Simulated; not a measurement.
Excited configurations of Pu III: one electron is placed in a higher orbital outside [Rn] 5f5. The ground configuration is [Rn] 5f6. All-electron calculation, Dirac Kohn-Sham, PBE, spin-unpolarised, spherical densities, point nucleus; open shells fill j = l - 1/2 first. Program: a radial shooting solver on a logarithmic mesh with Libxc functionals. Excitation = E - E(ground); binding = E(ion) - E, where the ion is the core of charge +3; n* = 3/sqrt(2 binding) in atomic units, and the quantum defect is n - n*.

outer orbital  excitation (eV)  binding (eV)     n*  <r> (bohr)
6d3/2                    2.845        18.865  2.548       2.622
6f5/2                   13.926         7.784  3.966       5.925
7s1/2                    2.390        19.320  2.518       3.379
7p1/2                    6.530        15.180  2.840       3.955
7d3/2                   12.586         9.124  3.663       6.029
7f5/2                   16.522         5.188  4.858       10.14

The Delta-SCF ionisation energy is 21.710 eV (NIST Atomic Spectra Database: 21.1 eV, semi-empirical). Self-interaction in the functional shifts the binding energies and quantum defects, so they are the method's values and not measured ones. Spin polarisation and multiplet splitting are left out, so open shells lie too high by an amount that depends on their filling.

Beside tabulated values, note that spin-unpolarised runs miss the spin-polarisation part of the exchange energy of open shells.

Timing: 8 timed runs behind this took 0.23 to 0.33 s of wall time each (median 0.29 s), on one thread (processor not recorded).
